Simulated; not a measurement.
CH8O2Si2 (`C[SiH](O)[SiH2]O`) from Hartree–Fock to CCSD(T)

Z-matrix (Å, degrees):
```
C
Si 1 1.861
H 1 1.093 2 110.6
H 1 1.093 2 110.2 3 -119.3
H 1 1.092 2 111.2 3 120.6
O 2 1.656 1 108.8 3 177.2
Si 2 2.354 1 114.6 3 -66.5
H 2 1.494 1 108.7 3 56.6
H 6 0.961 2 114.6 1 145.5
O 7 1.667 2 100.3 1 -139.8
H 7 1.493 2 115.3 1 101.1
H 7 1.495 2 113.9 1 -22.1
H 10 0.958 7 118.3 2 178.8
```

Charge 0, multiplicity 1. The structure was optimised at the PBE0-D4/def2-TZVP level. It is one conformer, not always the lowest. Frozen core, restricted reference, the Gaussian-basis code of the program. CBS rows extrapolate triple and quadruple zeta; past MP2 they add the triple-zeta difference.

```csv
basis,HF (Eh),MP2 corr.
def2-TZVPP,-770.32819,-0.90778
def2-QZVPP,-770.35588,-0.97810
```

Q: Estimate the CCSD correlation energy and the (T) correction in each basis where they were run (hartree).

A: 
```
     basis  CCSD corr.       (T)
def2-TZVPP    -0.95684  -0.03398
 CBS(def2)    -1.07926     as TZ
```

Wall times of runs on this molecule (13 atoms): PBE0-D4/def2-TZVPP single point, 3.9 s; MP2/def2-QZVPP single point, 26 s; PBE0-D4/def2-TZVP relaxation, 71 s; CCSD(T)/def2-TZVPP single point, 4.4 min. They ran on 4 threads of Arm Neoverse V2. The hosts were shared, so the times are rough. The program was a development build.
